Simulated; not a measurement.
Results of a calculation; reference values are marked as such.
Task: Species: Th2+. Configuration: [Rn] 5f1 7p1 (not the ground configuration). Level of theory: Dirac Kohn-Sham, HCTH/407, spin-unpolarised, spherical densities, finite nucleus; open shells fill j = l - 1/2 first; Fermi nuclear charge, rms radius 5.7848 fm (a radial shooting solver on a logarithmic mesh with Libxc functionals). Some entries of the table are withheld. Estimate them.

orbital  occ.  eigenvalue (eV)  <1/r> (bohr^-1)  <r^2> (bohr^2)
1s1/2       2        -109650.7            117.7       0.0002789
2s1/2       2              (1)            29.65        0.004122
2p1/2       2        -19620.30            29.63        0.002849
2p3/2       4        -16188.41            22.22        0.004016
3s1/2       2        -5107.775            10.82         0.02664
3p1/2       2        -4777.375            10.74         0.02396
3p3/2       4        -3990.925            8.778         0.03011
3d3/2       4        -3455.612            8.684         0.02264
3d5/2       6        -3293.887            8.280         0.02429
4s1/2       2        -1293.398            4.635          0.1242
4p1/2       2        -1144.622            4.529          0.1241
4p3/2       4        -941.5687            3.854          0.1523
4d3/2       4        -701.1182            3.673          0.1526
4d5/2       6        -663.4690            3.531          0.1617
4f5/2       6        -347.4646            3.255          0.1581
4f7/2       8        -337.8424            3.202          0.1627
5s1/2       2              (2)            2.038          0.5443
5p1/2       2        -236.9531            1.927          0.5951
5p3/2       4        -190.3350            1.679          0.7316
5d3/2       4        -106.7363            1.453          0.9489
5d5/2       6         -99.8848            1.401           1.010
6s1/2       2         -58.4481           0.8584           2.660
6p1/2       2         -42.1872           0.7617             (3)
6p3/2       4         -34.4130           0.6654             (4)
5f5/2       1         -16.6639           0.8496           3.013
5f7/2       0         -16.0196           0.8288           3.174
6d3/2       0         -15.7391           0.4681           8.427
7s1/2       0         -15.4447           0.3508           14.62
6d5/2       0         -15.0686           0.4505           9.058
7p1/2       1         -11.7838              (5)             (6)
7p3/2       0         -10.6134              (7)             (8)

Result: 
(1) 2s1/2 eigenvalue (eV): -20336.85
(2) 5s1/2 eigenvalue (eV): -293.8348
(3) 6p1/2 <r^2> (bohr^2): 3.319
(4) 6p3/2 <r^2> (bohr^2): 4.189
(5) 7p1/2 <1/r> (bohr^-1): 0.2943
(6) 7p1/2 <r^2> (bohr^2): 20.38
(7) 7p3/2 <1/r> (bohr^-1): 0.2648
(8) 7p3/2 <r^2> (bohr^2): 24.67

The calculation behind this took 0.24 s on one thread (processor not recorded).
